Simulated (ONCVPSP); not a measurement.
## Sn (Z = 50): ONCV pseudisation with LDA (Perdew-Wang 92), fully relativistic reference atom.

The input file (ONCVPSP 4.0.1):

```
# ATOM AND REFERENCE CONFIGURATION
# atsym  z   nc   nv     iexc    psfile
  Sn 50.00    8    3  -001012      upf
#
#   n    l    f
    1    0    2.00
    2    0    2.00
    2    1    6.00
    3    0    2.00
    3    1    6.00
    3    2   10.00
    4    0    2.00
    4    1    6.00
    4    2   10.00
    5    0    2.00
    5    1    2.00
#
# PSEUDOPOTENTIAL AND OPTIMIZATION
# lmax
    3
#
#   l,   rc,      ep,       ncon, nbas, qcut
    0    1.95    0.00    3    6    3.50
    1    2.45    0.00    4    7    2.80
    2    1.55    0.00    4    8   10.70
    3    2.10    0.13    4    8    5.70
#
# LOCAL POTENTIAL
# lloc, lpopt,  rc(5),   dvloc0
    4    5    1.40    0.00
#
# VANDERBILT-KLEINMAN-BYLANDER PROJECTORs
# l, nproj, debl
    0    1    3.10
    1    2    2.70
    2    3    2.80
    3    3    2.70
#
# MODEL CORE CHARGE
# icmod, fcfact, rcfact
    3    4.75    1.00
#
# LOG DERIVATIVE ANALYSIS
# epsh1, epsh2, depsh
   -2.00    5.00    0.02
#
# OUTPUT GRID
# rlmax, drl
    6.00    0.01
#
# TEST CONFIGURATIONS
# ncnf
    4
# nvcnf
#   n    l    f
    3
    4    2   10.00
    5    0    2.00
    5    1    1.00
#
    3
    4    2   10.00
    5    0    2.00
    5    1    0.00
#
    3
    4    2   10.00
    5    0    1.00
    5    1    0.00
#
    3
    4    2   10.00
    5    0    0.00
    5    1    0.00
#
```

Command:

```bash
oncvpspr.x < Sn.dat > Sn.out
```

Resulting log (shortened: citation, most of the input echo, consistency checks and plot data are left out):

```
ONCVPSP  (Optimized Norm-Conservinng Vanderbilt PSeudopotential)
relativistic version 4.0.1

#   n    l    f        energy (Ha)
    1    0    2.00    -1.0642993D+03
    2    0    2.00    -1.6065741D+02
    2    1    6.00    -1.4168596D+02    -1.5014956D+02
    3    0    2.00    -3.0984414D+01
    3    1    6.00    -2.5164537D+01    -2.6709714D+01
    3    2   10.00    -1.7260966D+01    -1.7580279D+01
    4    0    2.00    -4.9079687D+00
    4    1    6.00    -3.2024660D+00    -3.4837496D+00
    4    2   10.00    -9.3580738D-01    -9.7435533D-01
    5    0    2.00    -3.9697976D-01
    5    1    2.00    -1.3685197D-01    -1.5393500D-01

Reference configufation results
  iterations    23
  all-electron total energy (Ha)   -6.17366314D+03

Begin loop to  construct optimized pseudo wave functions
and semi-local pseudopoentials for all angular momenta

Calculating optimized projector #   1

 for l=   0

    Fraction of norm inside rc  0.335554
    Optimizing pswf for qcut=   3.51 a_B^-1,  ecut=   6.15 Ha
    Residual kinetic energy error=  8.44D-04 Ha
 ERROR pspot:  first pseudo wave function has node,          program will stop
 ERROR pspot: try changing psp parameters for this l
```

The run stopped because the optimised pseudo-wave of the first projector has a node, so the radial equation cannot be inverted for a potential.

The run took about 0.21 s on one core of a shared server CPU.
